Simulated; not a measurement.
Consider the formal exchange of groups at a C–C bond: `NCC=C=O` + `[OH][GaH2]` → `N[CH2][GaH][OH]` + `C=C=O`.

Isolated molecules relaxed with PBE0-D4/def2-TZVP; ΔE leaves out vibrations. CCSD(T)/CBS adds triple-zeta CCSD(T) − MP2 to the extrapolated MP2 energy (def2 sets, frozen cores). This one scheme is used for every species. Functionals use def2-TZVPP. B3LYP here is the variant with VWN-RPA as its local correlation; programs differ in this. For Ga outer-core shells are correlated without core-valence functions, which leaves a few kJ/mol of doubt a bond. Scalar relativity is left out up to krypton. Each species was taken in one conformer, which may not be the lowest.

| level | ΔE (eV) |
| --- | --- |
| B3LYP-D4 | -0.15 |
| ωB97M-V | -0.12 |
| B2PLYP | -0.13 |
| PBE | -0.16 |
| CCSD(T)/def2-TZVPP | -0.11 |
| MP2/def2-QZVPP | -0.13 |
| SCS-MP2/def2-QZVPP | -0.11 |
| MP2/CBS(def2) | -0.15 |

What does CCSD(T)/CBS give? (Best estimate.)

The calculation gave: -0.15 eV. The listed levels differ from it by 0.00, 0.03, 0.02, -0.01, 0.04, 0.02, 0.04, 0.00 eV.

Largest T1 diagnostic among the species: 0.016.

From PBE to PBE0 (25 % exact exchange), in def2-TZVPP and without D4, ΔE moves by +0.04 eV. In def2-TZVPP, CCSD(T) changes the Hartree–Fock value by −0.10 eV (the triples alone add −0.01 eV) and MP2 changes it by −0.11 eV.

CCSD(T)/CBS has its own doubt, a few kJ/mol and more with outer-core shells, so smaller differences from it don't rank the levels.

Wall times of runs on species here (5 to 10 atoms): PBE0-D4/def2-TZVPP single point (4 runs), 0.8 to 3.5 s each on 2 to 4 threads; wB97M-V/def2-TZVPP single point (4 runs), 3.3 to 14 s each on 2 to 4 threads; MP2/def2-QZVPP single point (2 runs), 19 to 33 s each on 2 to 4 threads; PBE0-D4/def2-TZVP vibrational analysis (3 runs), 21 s to 2.8 min each on 2 threads. The processor was Arm Neoverse V2 (where recorded). Some hosts were shared, and the program was a development build.
